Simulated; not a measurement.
Reactions of C2H5BOSe, SMILES `BC(=[Se])CO`.

Computed with an electronic-structure code on PBE0-D4/def2-TZVP structures; ΔE is electronic, products minus reactants. CBS: MP2 limit from def2 TZ/QZ plus the TZ coupled-cluster correction, frozen cores. This one scheme is used for every species, atoms too. For atomizations the MP2-based limit and the directly extrapolated one differ by several kJ/mol either way, and by 10 to 25 for some Ge, Se and Sn compounds, so smaller differences from it don't rank the levels. Functionals use def2-TZVPP. No spin–orbit coupling; open shells (•) take unrestricted orbitals. Spin–orbit coupling would lower the free atoms: a little for B, C, O; clearly for Se. Bonds to Se are less sure, by a few kJ/mol each and by 10 to 20 or more in all where they break to atoms, as the def2 sets lack core-valence functions. Scalar relativity is left out up to krypton. Each species was taken in one conformer, which may not be the lowest. Close contacts that the SMILES don't draw, and that count in the energies: Se···B 2.35 Å in `BC(=[Se])CO`; Se···B 2.27 Å in `BC(N)=[Se]`; Se···B 2.31 Å in `BC(O)=[Se]`.

```json
{"reaction": "`BC(=[Se])CO` → `CB(O)C=[Se]`", "CCSD(T)/CBS(def2) (kJ/mol)": "-245"}
{"reaction": "`BC(=[Se])CO` + NH₃ → `BC(N)=[Se]` + CH₃OH", "CCSD(T)/CBS(def2) (kJ/mol)": "-39"}
{"reaction": "`BC(=[Se])CO` → `[CH2]` (triplet) + `BC(O)=[Se]`", "CCSD(T)/CBS(def2) (kJ/mol)": "?"}
{"reaction": "`BC(=[Se])CO` → `C=CB(O)[SeH]`", "CCSD(T)/CBS(def2) (kJ/mol)": "?"}
{"reaction": "`BC(=[Se])CO` → B• + 2 C• + 5 H• + O• + Se•", "CCSD(T)/CBS(def2) (kJ/mol)": "3701"}
{"reaction": "`BC(=[Se])CO` + H₂O → `BC(O)=[Se]` + CH₃OH", "CCSD(T)/CBS(def2) (kJ/mol)": "25"}
```

Task: Fill in the missing values. (Best estimate.)

Result: the program gave: `BC(=[Se])CO` → `[CH2]` (triplet) + `BC(O)=[Se]`: +399.3 kJ/mol; `BC(=[Se])CO` → `C=CB(O)[SeH]`: -293.9 kJ/mol.

Largest T1 diagnostic: 0.019, for `BC(O)=[Se]`.

Wall times of runs on species here (3 to 10 atoms): PBE0-D4/def2-TZVPP single point (9 runs), 0.2 to 3.7 s each; PBE0-D4/def2-TZVP relaxation (9 runs), 0.8 to 65 s each; PBE0-D4/def2-TZVP vibrational analysis (7 runs), 0.8 s to 2.8 min each; CCSD(T)/def2-TZVPP single point (9 runs), 0.3 s to 4 min each. They ran on 2 to 4 threads of various AMD EPYC, Arm Neoverse and Intel Xeon processors (where recorded). Some hosts were shared with other jobs. The program was a development build.
